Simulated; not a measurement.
A set of 12 reactions (isomerisation), with CCSD(T)/CBS values in kJ/mol:

| reaction | ΔE |
| --- | --- |
| `C#C[SiH2]CO` → `CC1[SiH2]C1=O` | 30.4 |
| `B[Si](C)(F)S` → `FC[SiH2]BS` | 221.4 |
| `NC=C=S` → `SC1C=N1` | 66.3 |
| `OC[SiH2][AsH2]` → `CO[AsH][SiH3]` | 23.9 |
| `C[C@@H]1[O][Ge@@H]1[OH]` → `[GeH3][O]C1CO1` | 106.2 |
| `C=C(C)CO` → `C=COCC` | 23.2 |
| `CO[SiH](O)[SiH](O)O` → `CO[SiH](O)O[SiH2]O` | -172.3 |
| `[BH3-][O+]=C(C)C` → `BCC(C)O` | 6.1 |
| `CBO[SiH](O)F` → `CO[SiH2]B(O)F` | 249.2 |
| `C[SiH]1[CH2][AlH]1` → `[AlH2][CH]1C[SiH2]1` | 13.2 |
| `N=COCF` → `C/N=C(/O)F` | -53.3 |
| `[BH3-][O+]=C(C)C` → `CBCCO` | -27.1 |

Program: an electronic-structure code. Geometries: PBE0-D4/def2-TZVP. ΔE: electronic, gas phase. CBS: MP2 limit from def2 TZ/QZ plus the TZ coupled-cluster correction, frozen cores. Functionals use def2-TZVPP. B3LYP here is the variant with VWN-RPA as its local correlation; programs differ in this. For As, Ge outer-core shells are correlated without core-valence functions, which leaves a few kJ/mol of doubt a bond. Scalar relativity is left out up to krypton. Each species was taken in one conformer, which may not be the lowest. Close contacts that the SMILES don't draw, and that count in the energies: S···B 2.10 Å in `B[Si](C)(F)S`.

Q: Give the mean, mean absolute and largest difference (level minus CCSD(T)/CBS, kJ/mol) for: PBE-D4, PBE0-D4, B3LYP-D4, ωB97M-V, PBE, r2SCAN, PBE0, MP2/def2-TZVPP, SCS-MP2/def2-TZVPP, CCSD/def2-TZVPP, CCSD(T)/def2-TZVPP, SCS-MP2/def2-QZVPP, HF/CBS(def2), MP2/CBS(def2). (An estimate is asked.)

A: Computed: 
```
             level  mean  mean absolute  largest
            PBE-D4  -1.6           18.5    -54.1
           PBE0-D4  -4.0           12.5    -41.7
          B3LYP-D4  -1.6           11.6     19.2
           ωB97M-V  -3.2            6.2    -18.4
               PBE  -1.9           19.0    -53.6
            r2SCAN  -1.0           12.4    -38.1
              PBE0  -4.3           12.5    -41.3
    MP2/def2-TZVPP  -0.1            4.7     14.8
SCS-MP2/def2-TZVPP  -2.8            4.7     -8.9
   CCSD/def2-TZVPP  -3.4            3.8    -16.5
CCSD(T)/def2-TZVPP  -1.9            4.2    -10.7
SCS-MP2/def2-QZVPP  -1.8            4.6     -8.1
      HF/CBS(def2)  -9.6           17.2    -48.8
     MP2/CBS(def2)   1.8            7.0     20.7
```

The largest T1 diagnostic in the set is 0.016, for `NC=C=S` (customary mark 0.02).

CCSD(T)/CBS is a level of theory with its own doubt, and the functionals carry their triple-zeta basis error, so these figures describe this set and don't rank the functionals.

Wall-clock times of runs on species here (7 to 15 atoms): PBE-D4/def2-TZVPP single point (23 runs), 1.6 to 12 s each on 2 to 4 threads, plus one NVIDIA H100 GPU for 2 of the runs; B97M-V/def2-TZVPP single point (12 runs), 4.7 to 25 s each on 2 to 4 threads; MP2/def2-QZVPP single point (23 runs), 5.5 to 84 s each on 2 to 4 threads, plus one NVIDIA H100 GPU for 3 of the runs; CCSD(T)/def2-TZVPP single point (23 runs), 6 s to 8 min each on 2 to 4 threads, plus one NVIDIA H100 GPU for 3 of the runs. They ran on various AMD EPYC, Arm Neoverse and Intel Xeon processors (where recorded). Some hosts and some GPUs were shared, and the program was a development build.
